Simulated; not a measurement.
Reactions of CH8B2Si (`BBC[SiH3]`).

Gas-phase electronic energies from the program, PBE0-D4/def2-TZVP geometries. CCSD(T)/CBS adds triple-zeta CCSD(T) − MP2 to the extrapolated MP2 energy (def2 sets, frozen cores). This one scheme is used for every species. Functionals use def2-TZVPP. For Br, Ga outer-core shells are correlated without core-valence functions, which leaves a few kJ/mol of doubt a bond. Scalar relativity is left out up to krypton. One conformer a species, not always the lowest.

| reaction | CCSD(T)/CBS(def2) (kcal/mol) |
| --- | --- |
| `BBC[SiH3]` + `N=[CH][AlH2]` → `BBC=N` + `[AlH2][CH2][SiH3]` | -1.6 |
| `BBC[SiH3]` + `[OH][Ga]([OH])[Br]` → `[OH][Ga]([Br])[O][SiH3]` + `BBC` | ? |
| `BBC[SiH3]` + `C=NCN[SiH3]` → `C=NBC[SiH3]` + `BCN[SiH3]` | -35.6 |
| `BBC[SiH3]` + `[OH][AlH][SiH3]` → `[SiH3][O][AlH][SiH3]` + `BBC` | -22.6 |
| `BBC[SiH3]` + `B[SiH](F)F` → `FBC[SiH3]` + `B[SiH](B)F` | 2.3 |
| `BBC[SiH3]` + `CC(=N)CCl` → `N=C([SiH3])CCl` + `BBCC` | 13.2 |
| `BBC[SiH3]` + H₂ → `BB` + `C[SiH3]` | ? |
| `BBC[SiH3]` + `CC=O` → `BBC(C)=O` + `C[SiH3]` | 2.8 |
| `BBC[SiH3]` + H₂S → `[SiH3]CBS` + BH₃ | -23.5 |
| `BBC[SiH3]` + `BCS` → `BCSC[SiH3]` + `BB` | ? |

Fill in the missing values. (An estimate is asked.)

The program gave: `BBC[SiH3]` + `[OH][Ga]([OH])[Br]` → `[OH][Ga]([Br])[O][SiH3]` + `BBC`: -20.5 kcal/mol; `BBC[SiH3]` + H₂ → `BB` + `C[SiH3]`: -0.7 kcal/mol; `BBC[SiH3]` + `BCS` → `BCSC[SiH3]` + `BB`: +14.8 kcal/mol.

Largest T1 diagnostic: 0.019, for `BBC(C)=O`.

Wall-clock times of runs on species here (2 to 14 atoms): PBE0-D4/def2-TZVPP single point (28 runs), 0.05 to 19 s each on 2 to 4 threads; PBE0-D4/def2-TZVP vibrational analysis (23 runs), 0.15 s to 7 min each on 2 to 4 threads, plus one NVIDIA H100 GPU for one of the runs. They ran on various AMD EPYC, Arm Neoverse and Intel Xeon processors (where recorded). Some hosts and some GPUs were shared, so the times are rough. The program was a development build.
